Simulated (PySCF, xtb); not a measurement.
CHF2NOSi, SMILES O=C=N[SiH](F)F. The values are those of a single conformer.

Harmonic wavenumbers (cm⁻¹) from GFN2-xTB in xtb at its own minimum, in rising order: 22, 81, 203, 208, 284, 495, 502, 622, 628, 690, 870, 918, 1552, 2501, 2526.

Task: What does B3LYP-D3(BJ)/def2-SVP run with PySCF give at its own minimum? (The exact figures need the calculation; the answer reports its results.)

Result: 53, 61, 281, 290, 389, 618, 622, 626, 839, 842, 909, 988, 1552, 2361, 2463. Paired by order, the mean absolute difference is 83 cm⁻¹ and the zero-point energies are 17.3 and 18.4 kcal/mol.
